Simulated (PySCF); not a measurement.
Ligands exchanged one at a time, Ge Cl-OCH3. All species are isolated molecules in the gas phase. One relaxed conformer stands for each flexible species; it need not be the lowest. Strings in code marks are SMILES.

Computed with PBE-D3(BJ)/def2-TZVP // PBE0-D3(BJ)/def2-SVP in PySCF 2.14.0. All candidates: neutral, multiplicity 1. Excitations are Tamm–Dancoff values on a coarser integration grid. The basis has no diffuse functions, so Rydberg states are missing or too high.

```yaml
HOMO–LUMO gap: 4.58 eV
LUMO: -2.71 eV
S1 excitation (TDA): 4.69 eV
```

Problem. Say which member has these values.
A) `[Cl][Ge]([Cl])([Cl])[Cl]`
B) `C[O][Ge]([Cl])([Cl])[O]C` (C–O–Ge–Cl torsion 58°, Cl–Ge–O–C torsion 58°)
C) `C[O][Ge]([Cl])([Cl])[Cl]`
D) `C[O][Ge]([Cl])([O]C)[O]C`

Solution. C, `C[O][Ge]([Cl])([Cl])[Cl]`. The others give `C[O][Ge]([Cl])([O]C)[O]C`: 5.41 eV, -1.38 eV, 5.55 eV; `C[O][Ge]([Cl])([Cl])[O]C` (C–O–Ge–Cl torsion 58°, Cl–Ge–O–C torsion 58°): 4.95 eV, -2.06 eV, 5.07 eV; `[Cl][Ge]([Cl])([Cl])[Cl]`: 4.89 eV, -3.31 eV, 5.04 eV
